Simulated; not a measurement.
Cartesian coordinates in Å:
```
O 1.427 0.235 1.383
C 0.047 0.528 1.391
Si -0.692 0.223 -0.305
Cl -2.673 0.697 -0.383
C -0.023 -1.083 -1.391
S 0.574 0.629 -1.905
H 1.808 0.607 0.577
H -0.429 -0.130 2.123
H -0.165 1.559 1.706
H 0.782 -1.726 -1.048
H -0.656 -1.539 -2.146
```

The species carries charge 0 and has multiplicity 1.

**Question.** List the PBE0/def2-TZVPP orbital energies in eV. (Best estimate.)

**Answer.** Computed: Occupied: -2767.84, -2422.47, -1804.04, -523.10, -279.84, -279.23, -259.70, -217.79, -197.97, -197.84, -197.84, -161.62, -161.54, -161.43, -146.26, -100.96, -100.93, -100.86, -29.09, -23.70, -22.30, -19.59, -17.49, -15.07, -13.94, -13.04, -12.82, -11.99, -11.86, -10.31, -10.17, -9.85, -9.22, -8.10, -7.93, -7.42. Lowest empty: -0.24, 0.23, 0.51, 0.91, 1.37, 2.08, 2.23, 2.65.
